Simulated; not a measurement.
Rn IV, 83 electrons, occupied as [Hg] 6p3.

Calculated with a radial shooting solver on a logarithmic mesh with Libxc functionals: scalar-relativistic Kohn-Sham, r2SCAN, spin-unpolarised, spherical densities, finite nucleus; meta-GGA in the generalised Kohn-Sham scheme; Fermi nuclear charge, rms radius 5.6915 fm.

Energy parts (hartree):
| part | energy |
|---|---|
| total | -23547.9054 |
| kinetic | 26985.1555 |
| electron-nucleus | -58968.3619 |
| Hartree | 8854.3406 |
| exchange-correlation | -419.0395 |

Orbitals (lengths in bohr, moments of r in powers of bohr; r(90%) holds 90 % of the orbital's charge):
orbital  occ.  eigenvalue (hartree)  r(90%)
1s          2             -3627.192  0.0277
2s          2             -662.6845  0.0985
2p          6             -562.1818  0.0948
3s          2             -163.8871   0.239
3p          6             -135.3542   0.248
3d         10             -107.9126   0.233
4s          2             -40.24304   0.510
4p          6             -30.86333   0.551
4d         10             -20.49221   0.591
4f         14              -9.20935   0.638
5s          2              -8.69211    1.09
5p          6              -5.95689    1.25
5d         10              -2.88641    1.58
6s          2              -1.89409    2.55
6p          3              -1.27768    3.08

The highest occupied level is 6p at -34.768 eV. Summed over all electrons, <r^2> = 48.58 bohr^2, which gives a Langevin (diamagnetic) susceptibility term of -38.5 x 10^-6 cm^3/mol.

The calculation behind this took 0.13 s (wall time) on one thread (processor not recorded).
